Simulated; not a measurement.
`N[SiH](O)[SiH2]F` + `C=C[SiH](F)F` → `C=C[SiH](F)[SiH2]F` + `N[SiH](O)F`  (redistribution)

Program: an electronic-structure code. Geometries: PBE0-D4/def2-TZVP. ΔE: electronic, gas phase. CCSD(T)/CBS is the MP2 limit (def2-TZVPP, def2-QZVPP) plus CCSD(T) − MP2 in def2-TZVPP, frozen cores. This one scheme is used for every species. DFT in def2-TZVPP. B3LYP here is the variant with VWN-RPA as its local correlation; programs differ in this. One conformer a species, not always the lowest.

Is it downhill or uphill in electronic energy at CCSD(T)/CBS, and by how much? (An estimate is asked.)

The program gave: Downhill: ΔE = -2.0 kcal/mol.

What do these levels give: B3LYP-D4, ωB97X-V, ωB97M-V, B2PLYP, r2SCAN, PBE0, MP2/def2-TZVPP, CCSD(T)/def2-TZVPP, HF/def2-QZVPP, SCS-MP2/def2-QZVPP, MP2/CBS(def2), CCSD/CBS(def2)? (Estimate.)

The program gave: B3LYP-D4 -2.0, ωB97X-V -1.9, ωB97M-V -1.7, B2PLYP -2.0, r2SCAN -2.2, PBE0 -2.1, MP2/def2-TZVPP -2.0, CCSD(T)/def2-TZVPP -2.0, HF/def2-QZVPP -3.2, SCS-MP2/def2-QZVPP -2.1, MP2/CBS(def2) -2.0, CCSD/CBS(def2) -2.3 kcal/mol.

Largest T1 diagnostic among the species: 0.012.

In def2-TZVPP, CCSD(T) changes the Hartree–Fock value by +1.2 kcal/mol (the triples alone add +0.2 kcal/mol) and MP2 changes it by +1.2 kcal/mol.

Wall times of runs on species here: PBE0-D4/def2-TZVP vibrational analysis (2 runs), 80 s to 3.5 min each. They ran on 2 threads of AMD EPYC 7R13 (where recorded). Some shared hosts; development build.
